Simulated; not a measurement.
Total energies of Al(PMe2H)F3 (C₂H₇AlF₃P) from the program at HSE06-D4/def2-TZVPD, gas phase (1 Eh = 27.2114 eV = 2625.5 kJ/mol). The reference geometry is relaxed at PBE0-D4/def2-SVP.

```
atom    x (Å)    y (Å)    z (Å)
 Al1   1.3050   1.6323   0.5356
  P2   0.0478  -0.0788  -0.6330
  C3   0.4697  -1.7023   0.0753
  C4  -1.7203   0.1933  -0.2923
  H5   0.1075  -0.2801  -2.0339
  H6   1.5087  -1.9493  -0.1856
  H7  -0.2028  -2.4996  -0.2705
  H8   0.4065  -1.5972   1.1684
  H9  -1.8200   0.3104   0.7969
 H10  -2.0352   1.1334  -0.7673
 H11  -2.3496  -0.6355  -0.6449
 F12   0.6447   1.0824   1.9828
 F13   0.7171   3.0878  -0.0260
 F14   2.9208   1.3031   0.2944
```

```csv
state,geometry,energy (Eh)
charge 0 singlet,reference,-963.54866
charge -1 doublet,reference,-963.52710
free Al atom (doublet),–,-242.24303
free P atom (quartet),–,-341.12824
free C atom (triplet),–,-37.80305
free H atom (doublet),–,-0.50075
free F atom (doublet),–,-99.67296
```

HSE06 is defined as in plane-wave codes, on full-range PBE exchange.

**Question.** Work out the vertical electron affinity, to the doublet.

**Answer.** E(charge 0 singlet) − E(charge -1 doublet) = -963.54866 − (-963.52710) = -0.02156 Eh = -0.59 eV; negative, so the extra electron isn't bound.

**Question.** What is the binding energy per atom against free atoms?

**Answer.** Atoms: 1 × (-242.24303) + 1 × (-341.12824) + 2 × (-37.80305) + 7 × (-0.50075) + 3 × (-99.67296) = -961.50150 Eh. Binding: -961.50150 − (-963.54866) = 2.04716 Eh = 55.71 eV, or 3.98 eV for each of 14 atoms (no zero-point energy, no counterpoise term).

At HSE06-D4/def2-TZVPD the highest occupied level of the charge -1 doublet lies above zero (up to 2.04 eV). By energy differences it is unbound by 0.59 eV (vertical, against the charge 0 singlet, at HSE06-D4/def2-TZVPD) and held by the finite basis.

Timing: of two timed runs behind this (inputs of 14 atoms), the shorter took 20 s of wall time and the longer 45 s, on 4 threads of Intel Xeon at 2.5 GHz. Launch command: `dft run in.yaml --threads 4 --pin off --events-out ev --progress --plain --max-ram 4787MiB`. The hosts were shared, so the times are rough. The program was a development build.
